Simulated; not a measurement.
Input:

Input:
```yaml
crystal:
  periodic: [false, false, false]
  atoms:
    - {symbol: B, position_ang: [-0.83784151, 0.03646969, -0.03098017]}
    - {symbol: N, position_ang: [0.67477181, -0.02682628, -0.12661752]}
    - {symbol: H, position_ang: [-1.42593816, -1.00118610, 0.19304412]}
    - {symbol: H, position_ang: [-1.34082633, 1.09437371, 0.28733815]}
    - {symbol: H, position_ang: [1.14875006, 0.77321812, 0.27882024]}
    - {symbol: H, position_ang: [1.08381929, -0.86097016, 0.28202098]}
basis:
  gaussian:
    orbitals: def2-TZVPD
hamiltonian:
  xc: {name: wB97X}
total_charge: -1
magnetization: {spin_polarized: true, initial_magnetization: 1}
```

### Question
Predict the final energy.

### Answer
-81.97995 Eh (wB97X/def2-TZVPD). The basis has 110 functions.
